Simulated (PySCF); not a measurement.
PySCF input for C₆H₄Cl, SMILES Clc1cc[c]cc1, multiplicity 2, r2SCAN/def2-TZVP. Geometry: PBE0-D3(BJ)/def2-SVP. The isomer is the one that the SMILES or the coordinates give; other isomers of the formula were not compared.

```python
import numpy as np
from pyscf import gto, scf, dft, lo
from pyscf.data import radii
from pyscf.prop.polarizability import uks as pol

mol = gto.M(
    atom='''
    Cl    0.00000000   -0.00000000   -2.17980413
    C     0.00000000   -0.00000000   -0.44612817
    C     0.00000000   -1.21886570    0.23486626
    C     0.00000000   -1.22364357    1.63460487
    C     0.00000000    0.00000000    2.26463496
    C     0.00000000    1.22364357    1.63460487
    C     0.00000000    1.21886570    0.23486626
    H     0.00000000   -2.15355000   -0.32945765
    H     0.00000000   -2.16782287    2.18544559
    H     0.00000000    2.16782287    2.18544558
    H     0.00000000    2.15355000   -0.32945765
    ''',
    basis='def2-TZVP',
    charge=0,
    spin=1,
    max_memory=1600,
    verbose=4,
)
mf = dft.UKS(mol, xc='r2scan').density_fit(auxbasis='def2-universal-jkfit')
mf.grids.level = 4
mf.conv_tol = 1e-10
mf.max_cycle = 100
mf.kernel()
fine, coarse = mf.grids, dft.Grids(mol).set(level=1).build(with_non0tab=True)
for _ in range(3):  # follow internal instabilities
    mf.grids = coarse
    mo, _, stable, _ = mf.stability(return_status=True, nroots=4)
    mf.grids = fine
    if stable:
        break
    mf.kernel(mf.make_rdm1(mo, mf.mo_occ))
mf.analyze()

# [left out here: the lines that compute and print the populations, bond orders and multipoles]
```

Log of the run:

```
[...]
pop of  0 Cl 4dyz      0.00025 | 0.00025
pop of  0 Cl 4dz^2     0.00002 | 0.00002
pop of  0 Cl 4dxz      0.00004 | 0.00004
pop of  0 Cl 4dx2-y2    0.00000 | 0.00000
pop of  0 Cl 4f-3      0.00000 | 0.00000
pop of  0 Cl 4f-2      0.00001 | 0.00001
pop of  0 Cl 4f-1      0.00010 | 0.00009
pop of  0 Cl 4f+0      0.00029 | 0.00029
pop of  0 Cl 4f+1      0.00013 | 0.00012
pop of  0 Cl 4f+2      0.00000 | 0.00000
pop of  0 Cl 4f+3      0.00000 | 0.00000
pop of  1 C 1s        0.99996 | 0.99996
pop of  1 C 2s        0.49002 | 0.49386
pop of  1 C 3s        0.00237 | 0.00229
pop of  1 C 4s        0.00037 | 0.00036
pop of  1 C 5s        0.00005 | 0.00004
pop of  1 C 2px       0.50698 | 0.54518
pop of  1 C 2py       0.52560 | 0.52849
pop of  1 C 2pz       0.43216 | 0.43278
pop of  1 C 3px       0.00047 | 0.00058
pop of  1 C 3py       0.00224 | 0.00224
pop of  1 C 3pz       0.00257 | 0.00253
pop of  1 C 4px       0.00015 | 0.00017
pop of  1 C 4py       0.00035 | 0.00034
pop of  1 C 4pz       0.00070 | 0.00066
pop of  1 C 3dxy      0.00040 | 0.00038
pop of  1 C 3dyz      0.00101 | 0.00102
pop of  1 C 3dz^2     0.00117 | 0.00114
pop of  1 C 3dxz      0.00112 | 0.00110
pop of  1 C 3dx2-y2    0.00098 | 0.00090
pop of  1 C 4dxy      0.00002 | 0.00002
pop of  1 C 4dyz      0.00016 | 0.00016
pop of  1 C 4dz^2     0.00030 | 0.00027
pop of  1 C 4dxz      0.00006 | 0.00007
pop of  1 C 4dx2-y2    0.00015 | 0.00015
pop of  1 C 4f-3      0.00031 | 0.00030
pop of  1 C 4f-2      0.00001 | 0.00001
pop of  1 C 4f-1      0.00011 | 0.00010
pop of  1 C 4f+0      0.00071 | 0.00071
pop of  1 C 4f+1      0.00020 | 0.00019
pop of  1 C 4f+2      0.00038 | 0.00038
pop of  1 C 4f+3      0.00018 | 0.00019
pop of  2 C 1s        0.99995 | 0.99995
pop of  2 C 2s        0.50292 | 0.49193
pop of  2 C 3s        0.00197 | 0.00191
pop of  2 C 4s        0.00030 | 0.00028
pop of  2 C 5s        0.00005 | 0.00005
pop of  2 C 2px       0.51801 | 0.48850
pop of  2 C 2py       0.53331 | 0.53193
pop of  2 C 2pz       0.52877 | 0.49886
pop of  2 C 3px       0.00101 | 0.00091
pop of  2 C 3py       0.00223 | 0.00218
pop of  2 C 3pz       0.00265 | 0.00257
pop of  2 C 4px       0.00003 | 0.00003
pop of  2 C 4py       0.00048 | 0.00041
pop of  2 C 4pz       0.00039 | 0.00035
pop of  2 C 3dxy      0.00023 | 0.00025
pop of  2 C 3dyz      0.00049 | 0.00050
pop of  2 C 3dz^2     0.00090 | 0.00084
pop of  2 C 3dxz      0.00027 | 0.00032
pop of  2 C 3dx2-y2    0.00098 | 0.00101
pop of  2 C 4dxy      0.00005 | 0.00005
pop of  2 C 4dyz      0.00034 | 0.00035
pop of  2 C 4dz^2     0.00021 | 0.00017
pop of  2 C 4dxz      0.00004 | 0.00004
pop of  2 C 4dx2-y2    0.00009 | 0.00009
pop of  2 C 4f-3      0.00025 | 0.00026
pop of  2 C 4f-2      0.00001 | 0.00001
pop of  2 C 4f-1      0.00008 | 0.00007
pop of  2 C 4f+0      0.00046 | 0.00041
pop of  2 C 4f+1      0.00008 | 0.00008
pop of  2 C 4f+2      0.00036 | 0.00037
pop of  2 C 4f+3      0.00012 | 0.00013
pop of  3 C 1s        0.99995 | 0.99995
pop of  3 C 2s        0.48784 | 0.49597
pop of  3 C 3s        0.00232 | 0.00182
pop of  3 C 4s        0.00040 | 0.00023
pop of  3 C 5s        0.00006 | 0.00004
pop of  3 C 2px       0.47848 | 0.52610
pop of  3 C 2py       0.53773 | 0.54727
pop of  3 C 2pz       0.50822 | 0.51845
pop of  3 C 3px       0.00067 | 0.00083
pop of  3 C 3py       0.00259 | 0.00206
pop of  3 C 3pz       0.00320 | 0.00232
pop of  3 C 4px       0.00003 | 0.00003
pop of  3 C 4py       0.00044 | 0.00032
pop of  3 C 4pz       0.00031 | 0.00027
pop of  3 C 3dxy      0.00024 | 0.00028
pop of  3 C 3dyz      0.00045 | 0.00053
pop of  3 C 3dz^2     0.00103 | 0.00071
pop of  3 C 3dxz      0.00035 | 0.00032
pop of  3 C 3dx2-y2    0.00135 | 0.00092
pop of  3 C 4dxy      0.00004 | 0.00003
pop of  3 C 4dyz      0.00038 | 0.00035
pop of  3 C 4dz^2     0.00013 | 0.00007
pop of  3 C 4dxz      0.00003 | 0.00003
pop of  3 C 4dx2-y2    0.00004 | 0.00004
pop of  3 C 4f-3      0.00037 | 0.00028
pop of  3 C 4f-2      0.00001 | 0.00001
pop of  3 C 4f-1      0.00007 | 0.00007
pop of  3 C 4f+0      0.00045 | 0.00041
pop of  3 C 4f+1      0.00007 | 0.00006
pop of  3 C 4f+2      0.00039 | 0.00037
pop of  3 C 4f+3      0.00014 | 0.00014
pop of  4 C 1s        0.99995 | 0.99996
pop of  4 C 2s        0.61879 | 0.45998
pop of  4 C 3s        0.00486 | 0.00151
pop of  4 C 4s        0.00014 | 0.00015
pop of  4 C 5s        0.00006 | 0.00005
pop of  4 C 2px       0.52372 | 0.44284
pop of  4 C 2py       0.51558 | 0.49708
pop of  4 C 2pz       0.82861 | 0.09321
pop of  4 C 3px       0.00063 | 0.00053
pop of  4 C 3py       0.00341 | 0.00341
pop of  4 C 3pz       0.00469 | 0.00138
pop of  4 C 4px       0.00003 | 0.00003
pop of  4 C 4py       0.00037 | 0.00044
pop of  4 C 4pz       0.00022 | 0.00010
pop of  4 C 3dxy      0.00027 | 0.00029
pop of  4 C 3dyz      0.00119 | 0.00173
pop of  4 C 3dz^2     0.00021 | 0.00029
pop of  4 C 3dxz      0.00034 | 0.00106
pop of  4 C 3dx2-y2    0.00122 | 0.00081
pop of  4 C 4dxy      0.00005 | 0.00004
pop of  4 C 4dyz      0.00014 | 0.00013
pop of  4 C 4dz^2     0.00008 | 0.00018
pop of  4 C 4dxz      0.00003 | 0.00002
pop of  4 C 4dx2-y2    0.00014 | 0.00016
pop of  4 C 4f-3      0.00032 | 0.00031
pop of  4 C 4f-2      0.00000 | 0.00000
pop of  4 C 4f-1      0.00004 | 0.00017
pop of  4 C 4f+0      0.00007 | 0.00009
pop of  4 C 4f+1      0.00004 | 0.00004
pop of  4 C 4f+2      0.00053 | 0.00028
pop of  4 C 4f+3      0.00016 | 0.00014
pop of  5 C 1s        0.99995 | 0.99995
pop of  5 C 2s        0.48784 | 0.49597
pop of  5 C 3s        0.00232 | 0.00182
pop of  5 C 4s        0.00040 | 0.00023
pop of  5 C 5s        0.00006 | 0.00004
pop of  5 C 2px       0.47848 | 0.52610
pop of  5 C 2py       0.53773 | 0.54727
pop of  5 C 2pz       0.50822 | 0.51845
pop of  5 C 3px       0.00067 | 0.00083
pop of  5 C 3py       0.00259 | 0.00206
pop of  5 C 3pz       0.00320 | 0.00232
pop of  5 C 4px       0.00003 | 0.00003
pop of  5 C 4py       0.00044 | 0.00032
pop of  5 C 4pz       0.00031 | 0.00027
pop of  5 C 3dxy      0.00024 | 0.00028
pop of  5 C 3dyz      0.00045 | 0.00053
pop of  5 C 3dz^2     0.00103 | 0.00071
pop of  5 C 3dxz      0.00035 | 0.00032
pop of  5 C 3dx2-y2    0.00135 | 0.00092
pop of  5 C 4dxy      0.00004 | 0.00003
pop of  5 C 4dyz      0.00038 | 0.00035
pop of  5 C 4dz^2     0.00013 | 0.00007
pop of  5 C 4dxz      0.00003 | 0.00003
pop of  5 C 4dx2-y2    0.00004 | 0.00004
pop of  5 C 4f-3      0.00037 | 0.00028
pop of  5 C 4f-2      0.00001 | 0.00001
pop of  5 C 4f-1      0.00007 | 0.00007
pop of  5 C 4f+0      0.00045 | 0.00041
pop of  5 C 4f+1      0.00007 | 0.00006
pop of  5 C 4f+2      0.00039 | 0.00037
pop of  5 C 4f+3      0.00014 | 0.00014
pop of  6 C 1s        0.99995 | 0.99995
pop of  6 C 2s        0.50292 | 0.49193
pop of  6 C 3s        0.00197 | 0.00191
pop of  6 C 4s        0.00030 | 0.00028
pop of  6 C 5s        0.00005 | 0.00005
pop of  6 C 2px       0.51801 | 0.48850
pop of  6 C 2py       0.53331 | 0.53193
pop of  6 C 2pz       0.52877 | 0.49886
pop of  6 C 3px       0.00101 | 0.00091
pop of  6 C 3py       0.00223 | 0.00218
pop of  6 C 3pz       0.00265 | 0.00257
pop of  6 C 4px       0.00003 | 0.00003
pop of  6 C 4py       0.00048 | 0.00041
pop of  6 C 4pz       0.00039 | 0.00035
pop of  6 C 3dxy      0.00023 | 0.00025
pop of  6 C 3dyz      0.00049 | 0.00050
pop of  6 C 3dz^2     0.00090 | 0.00084
pop of  6 C 3dxz      0.00027 | 0.00032
pop of  6 C 3dx2-y2    0.00098 | 0.00101
pop of  6 C 4dxy      0.00005 | 0.00005
pop of  6 C 4dyz      0.00034 | 0.00035
pop of  6 C 4dz^2     0.00021 | 0.00017
pop of  6 C 4dxz      0.00004 | 0.00004
pop of  6 C 4dx2-y2    0.00009 | 0.00009
pop of  6 C 4f-3      0.00025 | 0.00026
pop of  6 C 4f-2      0.00001 | 0.00001
pop of  6 C 4f-1      0.00008 | 0.00007
pop of  6 C 4f+0      0.00046 | 0.00041
pop of  6 C 4f+1      0.00008 | 0.00008
pop of  6 C 4f+2      0.00036 | 0.00037
pop of  6 C 4f+3      0.00012 | 0.00013
pop of  7 H 1s        0.42980 | 0.42441
pop of  7 H 2s        0.00290 | 0.00290
pop of  7 H 3s        0.00137 | 0.00138
pop of  7 H 2px       0.00014 | 0.00013
pop of  7 H 2py       0.00029 | 0.00028
pop of  7 H 2pz       0.00014 | 0.00014
pop of  8 H 1s        0.43459 | 0.41588
pop of  8 H 2s        0.00302 | 0.00282
pop of  8 H 3s        0.00138 | 0.00134
pop of  8 H 2px       0.00011 | 0.00013
pop of  8 H 2py       0.00029 | 0.00027
pop of  8 H 2pz       0.00015 | 0.00011
pop of  9 H 1s        0.43459 | 0.41588
pop of  9 H 2s        0.00302 | 0.00282
pop of  9 H 3s        0.00138 | 0.00134
pop of  9 H 2px       0.00011 | 0.00013
pop of  9 H 2py       0.00029 | 0.00027
pop of  9 H 2pz       0.00015 | 0.00011
pop of  10 H 1s        0.42980 | 0.42441
pop of  10 H 2s        0.00290 | 0.00290
pop of  10 H 3s        0.00137 | 0.00138
pop of  10 H 2px       0.00014 | 0.00013
pop of  10 H 2py       0.00029 | 0.00028
pop of  10 H 2pz       0.00014 | 0.00014
In total            29.00000 | 28.00000
 [note: PySCF takes these on meta-Lowdin orbitals]
 ** Mulliken atomic charges   ( Nelec_alpha | Nelec_beta ) **
charge of  0Cl =     -0.05194  (     8.52471      8.52723 )
charge of  1C =      0.01214  (     2.97128      3.01658 )
charge of  2C =     -0.12189  (     3.09708      3.02480 )
charge of  3C =     -0.12809  (     3.02779      3.10030 )
charge of  4C =     -0.01230  (     3.50588      2.50642 )
charge of  5C =     -0.12809  (     3.02779      3.10030 )
charge of  6C =     -0.12189  (     3.09708      3.02480 )
charge of  7H =      0.13613  (     0.43464      0.42923 )
charge of  8H =      0.13990  (     0.43955      0.42055 )
charge of  9H =      0.13990  (     0.43955      0.42055 )
charge of  10H =      0.13613  (     0.43464      0.42923 )
Dipole moment(X, Y, Z, Debye):  0.00000,  0.00000,  0.80251
Mulliken charges [-0.1171  0.1639 -0.1478 -0.1389  0.004  -0.1389 -0.1478  0.1303  0.131
  0.131   0.1303] spin [-0.0038 -0.067   0.0928 -0.079   0.9727 -0.079   0.0928  0.0112  0.024
  0.024   0.0112]
lowdin charges [ 0.3979 -0.4364 -0.1364 -0.1507  0.0073 -0.1507 -0.1364  0.1504  0.1524
  0.1524  0.1504] spin [-0.0054 -0.0271  0.0474  0.0568  0.7912  0.0568  0.0474  0.0048  0.0117
  0.0117  0.0048]
meta_lowdin charges [-0.0519  0.0121 -0.1219 -0.1281 -0.0123 -0.1281 -0.1219  0.1361  0.1399
  0.1399  0.1361] spin [-0.0025 -0.0453  0.0723 -0.0725  0.9995 -0.0725  0.0723  0.0054  0.019
  0.019   0.0054]
bond order Cl1-C2: Mayer 0.978, Wiberg (Lowdin) 1.658
bond order Cl1-C3: Mayer 0.076, Wiberg (Lowdin) 0.179
bond order C2-C3: Mayer 1.383, Wiberg (Lowdin) 1.541
bond order C2-C4: Mayer 0.031, Wiberg (Lowdin) 0.242
bond order C3-C4: Mayer 1.364, Wiberg (Lowdin) 1.559
bond order C2-C5: Mayer 0.063, Wiberg (Lowdin) 0.112
bond order C3-C5: Mayer 0.042, Wiberg (Lowdin) 0.278
bond order C4-C5: Mayer 1.476, Wiberg (Lowdin) 1.690
bond order C2-C6: Mayer 0.031, Wiberg (Lowdin) 0.242
bond order C3-C6: Mayer 0.076, Wiberg (Lowdin) 0.114
bond order C4-C6: Mayer 0.014, Wiberg (Lowdin) 0.257
bond order C5-C6: Mayer 1.476, Wiberg (Lowdin) 1.690
bond order Cl1-C7: Mayer 0.076, Wiberg (Lowdin) 0.179
bond order C2-C7: Mayer 1.383, Wiberg (Lowdin) 1.541
bond order C3-C7: Mayer 0.006, Wiberg (Lowdin) 0.234
bond order C4-C7: Mayer 0.076, Wiberg (Lowdin) 0.114
bond order C5-C7: Mayer 0.042, Wiberg (Lowdin) 0.278
bond order C6-C7: Mayer 1.364, Wiberg (Lowdin) 1.559
bond order C3-H8: Mayer 0.957, Wiberg (Lowdin) 0.821
bond order C4-H9: Mayer 0.956, Wiberg (Lowdin) 0.822
bond order C5-H9: Mayer 0.004, Wiberg (Lowdin) 0.101
bond order C5-H10: Mayer 0.004, Wiberg (Lowdin) 0.101
bond order C6-H10: Mayer 0.956, Wiberg (Lowdin) 0.822
bond order C7-H11: Mayer 0.957, Wiberg (Lowdin) 0.821
dipole / D [0.     0.     0.8025] traceless quadrupole (Buckingham) / D A [[-5.4998 -0.     -0.    ]
 [-0.      9.1964 -0.    ]
 [-0.     -0.     -3.6966]]
ESP charges [-0.101   0.0773 -0.1433 -0.1085 -0.0723 -0.1085 -0.1433  0.1443  0.1556
  0.1556  0.1443]
Isotropic polarizability 77.0361347036
Polarizability anisotropy 51.850737305
```

The calculation finished and met its thresholds.

Cost: roughly 40 core-minutes.
